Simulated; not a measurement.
Results of a calculation; reference values are marked as such.
The fluorine ion F3+, 6 electrons, occupied as [He] 2s2 2p1.5 3s0.5 (fractional occupations, a model configuration).

Level of theory: scalar-relativistic Kohn-Sham, PBE, spin-unpolarised, spherical densities, finite nucleus; Fermi nuclear charge, rms radius 2.8976 fm (a radial shooting solver on a logarithmic mesh with Libxc functionals).

Energy parts (hartree):
part                      energy
total                  -94.50690
kinetic                 94.53461
electron-nucleus      -210.36018
Hartree                 29.43090
exchange-correlation    -8.11223

Orbitals (lengths in bohr, moments of r in powers of bohr; <r^-3> diverges for s and p1/2):
[
 {"orbital": "1s", "occ.": "2", "eigenvalue (hartree)": "-27.63157", "<r^-3>": "-", "<r^4>": "0.004539", "<1/r>": "8.642"},
 {"orbital": "2s", "occ.": "2", "eigenvalue (hartree)": "-3.58430", "<r^-3>": "-", "<r^4>": "1.352", "<1/r>": "1.695"},
 {"orbital": "2p", "occ.": "1.5", "eigenvalue (hartree)": "-2.92146", "<r^-3>": "12.73", "<r^4>": "1.307", "<1/r>": "1.607"},
 {"orbital": "3s", "occ.": "0.5", "eigenvalue (hartree)": "-1.06430", "<r^-3>": "-", "<r^4>": "67.98", "<1/r>": "0.5770"}
]

The highest occupied level is 3s at -28.961 eV. The electron density at the nucleus is 476.8 e/bohr^3 (large components only). Summed over all electrons, <r^2> = 6.403 bohr^2, which gives a Langevin (diamagnetic) susceptibility term of -5.07 x 10^-6 cm^3/mol. The density falls to 0.001 e/bohr^3 at r = 3.22 bohr.

Time and hardware: the run behind this took 0.03 s of wall time on one thread (processor not recorded).
